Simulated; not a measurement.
`B[CH2][Zn][NH2]` + `CNC` → `C[N](C)[Zn][NH2]` + `BC`  (ligand exchange at a Zn–C bond)

Calculated with an electronic-structure code (gas phase, PBE0-D4/def2-TZVP geometries, no zero-point term in ΔE). CCSD(T)/CBS is the MP2 limit (def2-TZVPP, def2-QZVPP) plus CCSD(T) − MP2 in def2-TZVPP, frozen cores. This one scheme is used for every species. DFT in def2-TZVPP. B3LYP here is the variant with VWN-RPA as its local correlation; programs differ in this. HSE06 is defined as in plane-wave codes. Scalar relativity is left out up to krypton. One conformer a species, not always the lowest.

| level | ΔE (kcal/mol) | difference from CCSD(T)/CBS |
| --- | --- | --- |
| revPBE-D4 | 7.8 | 0.8 |
| B97M-V | 7.2 | 0.2 |
| B3LYP-D4 | 6.3 | -0.7 |
| r2SCANh-D4 | 7.6 | 0.6 |
| HSE06-D4 | 8.5 | 1.5 |
| ωB97X-V | 6.2 | -0.8 |
| ωB97M-V | 7.7 | 0.7 |
| PBE-QIDH | 8.0 | 1.0 |
| PBE0 | 8.7 | 1.7 |
| r2SCANh | 7.7 | 0.7 |
| BHLYP | 6.6 | -0.4 |
| CAM-B3LYP | 6.0 | -1.0 |
| MP2/def2-SVP | 7.7 | 0.7 |
| MP2/def2-TZVPP | 7.3 | 0.3 |
| HF/def2-QZVPP | 5.0 | -2.0 |
| HF/CBS(def2) | 4.9 | -2.1 |
| CCSD(T)/CBS | 7.0 | 0 |

(1) What do rigid-rotor, harmonic-oscillator terms from PBE0-D4/def2-TZVP frequencies (298.15 K, 1 bar) make of the CCSD(T)/CBS value? (Estimate.)

Largest T1 diagnostic among the species: 0.015.

Results:

(1) The program gave: ΔZPE = -1.6 kcal/mol, ΔH = +5.8 kcal/mol, ΔS = 4 J/(mol·K), ΔG = +5.5 kcal/mol.

In def2-TZVPP, CCSD(T) changes the Hartree–Fock value by +2.2 kcal/mol (the triples alone add +0.5 kcal/mol) and MP2 changes it by +1.9 kcal/mol. At CCSD(T), def2-SVP lies +0.8 kcal/mol from the extrapolated value and def2-TZVPP +0.4 kcal/mol. Leaving LDA and LC-ωPBE aside and taking each functional with its dispersion term where it has one, the values, not all of them listed here, spread over 2.8 kcal/mol, from CAM-B3LYP-D4 to HSE06-D4.

CCSD(T)/CBS has its own doubt, a few kJ/mol, so smaller differences from it don't rank the levels.

Wall times of runs on species here (7 to 13 atoms): CCSD(T)/def2-SVP single point (2 runs), 0.81 to 1.4 s each on 2 threads; PBE0-D4/def2-TZVPP single point (4 runs), 1.3 to 6.5 s each on 2 to 4 threads; B3LYP-D4/def2-TZVPP single point (4 runs), 2.3 to 9.5 s each on 2 to 4 threads; CCSD(T)/def2-QZVPP single point, 6.5 s on one NVIDIA H100 GPU, with 2 threads; MP2/def2-QZVPP single point, 12 s on 2 threads; PBE0-D4/def2-TZVP vibrational analysis (4 runs), 38 s to 5.4 min each on 2 to 4 threads. The processor was Arm Neoverse V1 (where recorded). Some hosts and some GPUs were shared with other jobs. The program was a development build.
